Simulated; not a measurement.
No, configuration [Rn] 5f14 7s2 (the NIST ground configuration).

All-electron calculation, scalar-relativistic Kohn-Sham, r2SCAN, spin-polarised, spherical densities, finite nucleus; meta-GGA in the generalised Kohn-Sham scheme; Fermi nuclear charge, rms radius 5.9 fm (estimated from 0.836 A^(1/3) + 0.57 fm). Program: a radial shooting solver on a logarithmic mesh with Libxc functionals.

Energy parts (eV):
| part | energy |
|---|---|
| total | -994469.91 |
| kinetic | 1229047.48 |
| electron-nucleus | -2572922.06 |
| Hartree | 364960.05 |
| exchange-correlation | -15555.37 |

Orbitals (lengths in bohr, moments of r in powers of bohr; <r^-3> diverges for s and p1/2):
| orbital | occ. | eigenvalue (eV) | <r^4> | <1/r> | <r^-3> |
|---|---|---|---|---|---|
| 1s | 2 | -150095.3 | 1.106e-07 | 149.8 | - |
| 2s | 2 | -29282.96 | 0.00001432 | 35.42 | - |
| 2p | 6 | -23306.82 | 0.00001474 | 27.63 | 74760 |
| 3s | 2 | -7642.599 | 0.0005031 | 12.90 | - |
| 3p | 6 | -6017.192 | 0.0006589 | 10.76 | 18940 |
| 3d | 10 | -4824.406 | 0.0005190 | 9.830 | 1884 |
| 4s | 2 | -2064.929 | 0.009654 | 5.650 | - |
| 4p | 6 | -1535.146 | 0.01424 | 4.821 | 5260 |
| 4d | 10 | -1078.223 | 0.01749 | 4.341 | 487.1 |
| 4f | 14 | -622.8397 | 0.01742 | 3.995 | 112.6 |
| 5s | 2 | -477.4224 | 0.1564 | 2.611 | - |
| 5p | 6 | -307.7320 | 0.2682 | 2.209 | 1359 |
| 5d | 10 | -149.5838 | 0.5122 | 1.861 | 106.9 |
| 5f | 14 | -6.0456 | 4.917 | 1.283 | 13.20 |
| 6s | 2 | -65.1583 | 3.919 | 1.101 | - |
| 6p | 6 | -26.5815 | 11.95 | 0.8283 | 194.6 |
| 7s | 2 | -4.2125 | 444.0 | 0.3256 | - |

The highest occupied level is 7s at -4.212 eV. Summed over all electrons, <r^2> = 85.29 bohr^2, which gives a Langevin (diamagnetic) susceptibility term of -67.6 x 10^-6 cm^3/mol. The density falls to 0.001 e/bohr^3 at r = 4.99 bohr. The electron density at the nucleus is 1.636e+07 e/bohr^3 (large components only). For comparison, the ionisation energy in NIST's Atomic Spectra Database is 6.626 eV (measured). In exact Kohn-Sham theory the highest level is minus the ionisation energy, but local and semilocal functionals leave it too shallow, through self-interaction and a potential that decays too fast; potentials with the right tail come closer.

Beside tabulated values, note that scalar-relativistic runs lack spin-orbit coupling.

The calculation behind this took 0.32 s of wall time on one thread (processor not recorded).
